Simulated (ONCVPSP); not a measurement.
Scattering properties, ONCV potential for scandium

ONCVPSP 4.0.1 input, shortened (lines: element, Z, core and valence counts, functional; n l f; lmax; l rc ep ncon nbas qcut; lloc lpopt rc5 dvloc0; l nproj debl; icmod fcfact rcfact), PBE, scalar-relativistic:

```
  Sc 21.00    3    4        4      upf
    1    0    2.00
    2    0    2.00
    2    1    6.00
    3    0    2.00
    3    1    6.00
    3    2    1.00
    4    0    2.00
    2
    0    1.50    0.00    4    8    8.70
    1    1.75    0.00    4    7    7.50
    2    1.45    0.00    4    8    7.90
    2    5    1.45    0.00
    0    2    0.40
    1    1    2.20
    2    0    2.50
    0    0.00    0.00
```

The phase is arctan(r·R′/R) of the radial function R(r), unwrapped; energies in Ha, scanned from -4 to 5 Ha. A pole is an energy at which the radial function vanishes at the test radius. The pseudo phase is shifted by a multiple of π to meet the all-electron one at the reference energy, and phase errors are pseudo minus all-electron; the curves can meet again beyond the range given. Levels narrower than the energy grid can be missing from the lists of poles. Where the grid stepped over a known ghost or core level, its pole and its step of π were put in at the level’s energy.

Problem. For each channel, where are the poles, and over which energies does the pseudopotential scatter like the atom?

Solution.

```csv
channel,radius (bohr),reference energy (Ha),"poles, all-electron","poles, pseudo",unbroken range about the reference energy with phases within 0.05 rad,phase error 1 Ha above the reference energy (rad)
s,1.52,-0.15,-1.11,"-2.16, -1.11",-2.2 to 2.0,+0.003
p,1.78,-1.24,-0.74,-0.74,below 1.1,+0.006
d,1.47,-0.12,1.26,1.42,below 1.8,+0.018
```

Note: ghosts flagged at negative energy: s at -58.8 eV; no localised positive-energy state flagged. A true bound ghost makes a file unfit for plane-wave use.

Phases in the d channel:

```csv
E (Ha),all-electron,pseudo
-3.98,1.236,1.245
-3.50,1.201,1.212
-3.02,1.155,1.169
-2.54,1.090,1.107
-2.06,0.989,1.010
-1.58,0.812,0.840
-1.10,0.452,0.485
-0.62,-0.257,-0.240
-0.14,-0.938,-0.938
0.34,-1.281,-1.275
0.82,-1.462,-1.445
1.30,-1.580,-1.550
1.78,-1.678,-1.627
2.26,-1.776,-1.693
2.74,-1.897,-1.758
3.22,-2.086,-1.831
3.70,-2.449,-1.923
4.18,-3.158,-2.054
4.66,-3.847,-2.268
```

The ONCVPSP run behind this needed 2.4 s on one thread (processor not recorded).
